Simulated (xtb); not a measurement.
Se₂, charge +2, triplet, geometry from GFN2-xTB of the parent state (a state made from the parent by changing its charge; the spin is typed, not shown lowest); GFN2-xTB (xtb).

The xtb input:
```
$ xtb mol.xyz --gfn 2 --chrg 2 --uhf 2 --json

# file mol.xyz
2

Se    -0.00000000    -0.00000000    -1.08303360
Se     0.00000000     0.00000000     1.08303360
```

Predict the main parts of the log of this xtb run.


```
   ID    Z sym.   atoms
    1   34 Se     1, 2

           -------------------------------------------------
          |                Calculation Setup                |
           -------------------------------------------------

           -------------------------------------------------
          |                 G F N 2 - x T B                 |
           -------------------------------------------------

          ...................................................
          :                      SETUP                      :
          :.................................................:
          :  # basis functions                  20          :
          :  # atomic orbitals                  18          :
          :  # shells                            6          :
          :  # electrons                        10          :
          :  max. iterations                   250          :
          :  Hamiltonian                  GFN2-xTB          :
          :  restarted?                      false          :
          :  GBSA solvation                  false          :
          :  PC potential                    false          :
          :  electronic temp.          300.0000000     K    :
          :  accuracy                    1.0000000          :
          :  -> integral cutoff          0.2500000E+02      :
          :  -> integral neglect         0.1000000E-07      :
          :  -> SCF convergence          0.1000000E-05 Eh   :
          :  -> wf. convergence          0.1000000E-03 e    :
          :  Broyden damping             0.4000000          :
          :  net charge                          2          :
          :  unpaired electrons                  2          :
          ...................................................

 iter      E             dE          RMSdq      gap      omega  full diag
   1     -5.1073217 -0.510732E+01  0.116E+01    0.00       0.0  T
   2     -5.1079980 -0.676263E-03  0.599E+00    0.00       1.0  T
   3     -5.1082997 -0.301712E-03  0.753E-01    0.00       1.0  T
   4     -5.1083035 -0.377821E-05  0.395E-01    0.00       1.0  T
   5     -5.1083041 -0.632599E-06  0.429E-02    0.00       1.6  T
   6     -5.1083041 -0.158508E-07  0.152E-02    0.00       4.7  T
   7     -5.1083041 -0.915142E-09  0.177E-04    0.00     399.3  T
   8     -5.1083041 -0.162537E-12  0.155E-05    0.00    4563.8  T

   *** convergence criteria satisfied after 8 iterations ***

 transition dipole moment (au) for excitation:           5           6
     X       Y       Z
  -0.0000  -0.0000   0.0003  total (au/Debye):    0.000   0.001
 dE (eV)             :    2.051
 oscillator strength :  0.51232E-08

         :::::::::::::::::::::::::::::::::::::::::::::::::::::
         ::                     SUMMARY                     ::
         :::::::::::::::::::::::::::::::::::::::::::::::::::::
         :: total energy              -5.101394459415 Eh    ::
         :: gradient norm              0.035441097722 Eh/a0 ::
         :: HOMO-LUMO gap              0.000000000000 eV    ::
         ::.................................................::
         :: SCC energy                -5.108304110000 Eh    ::
         :: -> isotropic ES            0.472182910986 Eh    ::
         :: -> anisotropic ES          0.000279184934 Eh    ::
         :: -> anisotropic XC          0.001001811309 Eh    ::
         :: -> dispersion             -0.000914456955 Eh    ::
         :: repulsion energy           0.006909650585 Eh    ::
         :: add. restraining           0.000000000000 Eh    ::
         :: total charge               2.000000000163 e     ::
         :::::::::::::::::::::::::::::::::::::::::::::::::::::

           -------------------------------------------------
          |                Property Printout                |
           -------------------------------------------------

    * Orbital Energies and Occupations

         #    Occupation            Energy/Eh            Energy/eV
      -------------------------------------------------------------
         1        2.0000           -1.1986400             -32.6167
         2        2.0000           -1.1576102             -31.5002
         3        2.0000           -0.9406102             -25.5953
         4        1.5000           -0.9191969             -25.0126
         5        1.5000           -0.9191969             -25.0126
         6        0.5000           -0.8438341             -22.9619 (HOMO)
         7        0.5000           -0.8438341             -22.9619 (LUMO)
         8                         -0.6696047             -18.2209
         9                         -0.4099163             -11.1544
        10                         -0.4099163             -11.1544
        11                         -0.3651466              -9.9361
        12                         -0.3651466              -9.9361
        13                         -0.3533560              -9.6153
        14                         -0.3533560              -9.6153
        15                         -0.2292325              -6.2377
        16                         -0.1613697              -4.3911
        17                         -0.1613697              -4.3911
        18                          0.6143653              16.7177
      -------------------------------------------------------------
                  HL-Gap            0.0000000 Eh            0.0000 eV
             Fermi-level           -0.8815155 Eh          -23.9873 eV

     #   Z          covCN         q      C6AA      α(0)
     1  34 Se       0.978     1.000   197.220    24.611
     2  34 Se       0.978     1.000   197.220    24.611

 Mol. C6AA /au·bohr⁶  :        788.878961
 Mol. C8AA /au·bohr⁸  :      56130.466132
 Mol. α(0) /au        :         49.221565

Wiberg/Mayer (AO) data.
largest (>0.10) Wiberg bond orders for each atom

 ---------------------------------------------------------------------------
     #   Z sym  total        # sym  WBO       # sym  WBO       # sym  WBO
 ---------------------------------------------------------------------------
     1  34 Se   1.558 --     2 Se   1.558
     2  34 Se   1.558 --     1 Se   1.558
 ---------------------------------------------------------------------------

Topologies differ in total number of bonds
Writing topology from bond orders to xtbtopo.mol

molecular dipole:
                 x           y           z       tot (Debye)
 q only:        0.000       0.000      -0.000
   full:       -0.000       0.000      -0.000       0.000
molecular quadrupole (traceless):
                xx          xy          yy          xz          yz          zz
 q only:       -4.189       0.000      -4.189       0.000       0.000       8.377
  q+dip:       -3.455       0.000      -3.455      -0.000       0.000       6.911
   full:       -2.776      -0.000      -2.776      -0.000       0.000       5.552

           -------------------------------------------------
          | TOTAL ENERGY               -5.101394459415 Eh   |
          | GRADIENT NORM               0.035441097722 Eh/α |
          | HOMO-LUMO GAP               0.000000000000 eV   |
           -------------------------------------------------

normal termination of xtb
```
